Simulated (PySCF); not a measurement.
Numbering as in the mapped SMILES `[CH3:1][O:2][Si@:3]([OH:4])([SiH3:5])[SiH2:6][SiH3:7]` (H(Xn): hydrogen on atom n). Ha(Si6) is pro-R; Hb(Si6) is pro-S.

[PySCF 2.14.0 with density-fitted response routines: structure optimised with GFN2-xTB; shieldings: GIAO PBE0/pcSseg-1; no solvent model; one conformer; relativity neglected; fast rotation and ring inversion assumed for equivalent nuclei]

Scale: ¹³C (σref 186.93), ¹H (σref 31.72), ²⁹Si (σref 349.16) against TMS; ¹⁷O (σref 336.08) against H2O (reference shieldings calculated alike).

| atoms | nucleus | count | δ (ppm) |
| --- | --- | --- | --- |
| Si6 | ²⁹Si | 1 | -127.8 |
| O2 | ¹⁷O | 1 | ? |
| H(Si5) | ¹H | 3 | ? |
| H(C1) | ¹H | 3 | ? |
| Hb(Si6) | ¹H | 1 | 3.12 |
| H(Si7) | ¹H | 3 | 3.51 |
| O4 | ¹⁷O | 1 | 77.4 |
| Si3 | ²⁹Si | 1 | 19.2 |
| C1 | ¹³C | 1 | 52.8 |
| Si7 | ²⁹Si | 1 | -115.0 |
| Si5 | ²⁹Si | 1 | -122.2 |
| H(O4) | ¹H | 1 | 2.01 |
| Ha(Si6) | ¹H | 1 | ? |

Task: Estimate the values marked ?.

Result: 
- H(C1): 3.86 ppm, hydrogen on a methyl carbon bonded to O; its carbon carries O, hence the downfield position
- H(Si5): 3.51 ppm, hydrogen on a silicon bonded to Si
- Ha(Si6): 3.19 ppm, hydrogen on a silicon bonded to 2 Si
- O2: 70.4 ppm, oxygen bonded to C, Si

Exchangeable OH/NH protons stand at their gas-phase positions; hydrogen bonding in a real sample shifts them, mostly to higher δ. Shifts are as computed. Against solution values, carbons near 30 ppm lie about +3 ppm off and those near 130 ppm about +5 ppm. Of 1211 compounds with measured shifts, 218 miss one by over three times the rms of a fit or turn the order of signals round; such compounds aren't used in these exercises. Experimental scales use liquid or dissolved standards, which lie at an offset from isolated H2O (liquid H2O: subtract about 36 ppm).

Run time: the PBE0/pcSseg-1 NMR shielding run behind this (19 atoms in its input) took 29 s of wall time on one thread of Intel Xeon 6975P-C, with a peak memory of 0.94 GiB. The host was shared with other jobs, which can slow a run.
